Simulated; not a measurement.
Program: an electronic-structure code. Geometries: PBE0-D4/def2-TZVP. ΔE: electronic, gas phase. CBS: MP2 limit from def2 TZ/QZ plus the TZ coupled-cluster correction, frozen cores. DFT in def2-TZVPP. B3LYP here is the variant with VWN-RPA as its local correlation; programs differ in this. One conformer a species, not always the lowest.

Reaction (redistribution): `C[SiH2][SiH](Cl)Cl` + `O[SiH](F)N[SiH2]F` → `C[SiH2]N[SiH2]F` + `O[SiH](F)[SiH](Cl)Cl`

```json
{"level": "PBE-D4", "ΔE (kJ/mol)": "32.3", "difference from CCSD(T)/CBS": "-5.0"}
{"level": "r2SCAN-D4", "ΔE (kJ/mol)": "36.8", "difference from CCSD(T)/CBS": "-0.5"}
{"level": "PBE0-D4", "ΔE (kJ/mol)": "36.1", "difference from CCSD(T)/CBS": "-1.2"}
{"level": "B3LYP-D4", "ΔE (kJ/mol)": "32.6", "difference from CCSD(T)/CBS": "-4.7"}
{"level": "ωB97X-V", "ΔE (kJ/mol)": "34.5", "difference from CCSD(T)/CBS": "-2.8"}
{"level": "ωB97M-V", "ΔE (kJ/mol)": "35.7", "difference from CCSD(T)/CBS": "-1.6"}
{"level": "B2PLYP", "ΔE (kJ/mol)": "34.7", "difference from CCSD(T)/CBS": "-2.6"}
{"level": "PBE", "ΔE (kJ/mol)": "32.4", "difference from CCSD(T)/CBS": "-4.9"}
{"level": "r2SCAN", "ΔE (kJ/mol)": "36.8", "difference from CCSD(T)/CBS": "-0.5"}
{"level": "PBE0", "ΔE (kJ/mol)": "36.1", "difference from CCSD(T)/CBS": "-1.2"}
{"level": "B3LYP", "ΔE (kJ/mol)": "32.7", "difference from CCSD(T)/CBS": "-4.6"}
{"level": "HF/def2-TZVPP", "ΔE (kJ/mol)": "38.0", "difference from CCSD(T)/CBS": "0.7"}
{"level": "MP2/def2-TZVPP", "ΔE (kJ/mol)": "38.1", "difference from CCSD(T)/CBS": "0.8"}
{"level": "SCS-MP2/def2-TZVPP", "ΔE (kJ/mol)": "36.4", "difference from CCSD(T)/CBS": "-0.9"}
{"level": "CCSD/def2-TZVPP", "ΔE (kJ/mol)": "38.7", "difference from CCSD(T)/CBS": "1.4"}
{"level": "CCSD(T)/def2-TZVPP", "ΔE (kJ/mol)": "38.4", "difference from CCSD(T)/CBS": "1.1"}
{"level": "HF/def2-QZVPP", "ΔE (kJ/mol)": "37.9", "difference from CCSD(T)/CBS": "0.6"}
{"level": "MP2/def2-QZVPP", "ΔE (kJ/mol)": "37.5", "difference from CCSD(T)/CBS": "0.2"}
{"level": "SCS-MP2/def2-QZVPP", "ΔE (kJ/mol)": "35.8", "difference from CCSD(T)/CBS": "-1.5"}
{"level": "HF/CBS(def2)", "ΔE (kJ/mol)": "37.9", "difference from CCSD(T)/CBS": "0.6"}
{"level": "MP2/CBS(def2)", "ΔE (kJ/mol)": "37.0", "difference from CCSD(T)/CBS": "-0.3"}
{"level": "CCSD/CBS(def2)", "ΔE (kJ/mol)": "37.6", "difference from CCSD(T)/CBS": "0.3"}
{"level": "CCSD(T)/CBS", "ΔE (kJ/mol)": "37.3", "difference from CCSD(T)/CBS": "0"}
```

Largest T1 diagnostic among the species: 0.012.

From PBE to PBE0 (25 % exact exchange), in def2-TZVPP and without D4, ΔE moves by +3.7 kJ/mol.

CCSD(T)/CBS has its own doubt, a few kJ/mol and more with outer-core shells, so smaller differences from it don't rank the levels.

Wall times of runs on species here (9 to 13 atoms): PBE-D4/def2-TZVPP single point (4 runs), 1.4 to 3.3 s each on 2 to 4 threads, plus one NVIDIA H100 GPU for one of the runs; B3LYP-D4/def2-TZVPP single point (4 runs), 3.1 to 7 s each on 2 to 4 threads, plus one NVIDIA H100 GPU for one of the runs; MP2/def2-QZVPP single point (4 runs), 3.3 to 31 s each on 2 to 4 threads, plus one NVIDIA H100 GPU for one of the runs; CCSD(T)/def2-TZVPP single point (4 runs), 3 s to 4.8 min each on 2 to 4 threads, plus one NVIDIA H100 GPU for one of the runs. They ran on AMD EPYC 7R13 or Arm Neoverse V1 (where recorded). Some hosts and some GPUs were shared, so the times are rough. The program was a development build.
